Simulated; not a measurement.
Results of a calculation; reference values are marked as such.
Effect of the nuclear size on neutral oganesson, [Rn] 5f14 6d10 7s2 7p6. Code: a radial shooting solver on a logarithmic mesh with Libxc functionals. Model: Dirac Kohn-Sham, exchange-only LDA, spin-unpolarised, spherical densities, finite nucleus; Fermi nuclear charge, rms radius 6.14 fm. The rms radius is varied about that value; shifts are against it.

[
 {"rms radius (fm)": "5.3192", "total energy shift (eV)": "-1260", "density at nucleus (e/bohr^3)": "7.076e+07", "1s1/2 shift (meV)": "-432000", "2s1/2 shift (meV)": "-99400", "6s1/2 shift (meV)": "-578", "6p1/2 shift (meV)": "-112", "7s1/2 shift (meV)": "-100", "7p1/2 shift (meV)": "-13.5", "7p3/2 shift (meV)": "3.47"},
 {"rms radius (fm)": "5.5892", "total energy shift (eV)": "-841", "density at nucleus (e/bohr^3)": "6.711e+07", "1s1/2 shift (meV)": "-288000", "2s1/2 shift (meV)": "-66400", "6s1/2 shift (meV)": "-386", "6p1/2 shift (meV)": "-75.1", "7s1/2 shift (meV)": "-67.1", "7p1/2 shift (meV)": "-9.04", "7p3/2 shift (meV)": "2.32"},
 {"rms radius (fm)": "6.1352", "total energy shift (eV)": "0", "density at nucleus (e/bohr^3)": "6.072e+07", "1s1/2 shift (meV)": "0.000", "2s1/2 shift (meV)": "0.000", "6s1/2 shift (meV)": "0.000", "6p1/2 shift (meV)": "0.000", "7s1/2 shift (meV)": "0.000", "7p1/2 shift (meV)": "0.000", "7p3/2 shift (meV)": "0.000"},
 {"rms radius (fm)": "6.4788", "total energy shift (eV)": "527", "density at nucleus (e/bohr^3)": "5.727e+07", "1s1/2 shift (meV)": "181000", "2s1/2 shift (meV)": "41500", "6s1/2 shift (meV)": "241", "6p1/2 shift (meV)": "47.2", "7s1/2 shift (meV)": "41.9", "7p1/2 shift (meV)": "5.69", "7p3/2 shift (meV)": "-1.46"},
 {"rms radius (fm)": "7.08", "total energy shift (eV)": "1440", "density at nucleus (e/bohr^3)": "5.207e+07", "1s1/2 shift (meV)": "496000", "2s1/2 shift (meV)": "114000", "6s1/2 shift (meV)": "661", "6p1/2 shift (meV)": "130", "7s1/2 shift (meV)": "115", "7p1/2 shift (meV)": "15.6", "7p3/2 shift (meV)": "-4.01"}
]

Slopes of the eigenvalues against <r^2> in GHz/fm^2, as finite differences over the two radii next to the reference (eigenvalue slopes, not the field-shift constants of lines): 1s1/2 1.06e+07, 2s1/2 2430000, 6s1/2 14100, 6p1/2 2750, 7s1/2 2450, 7p1/2 332, 7p3/2 -85.3.

Timing: 5 timed runs behind this took 0.2 s of wall time each, on one thread (processor not recorded).
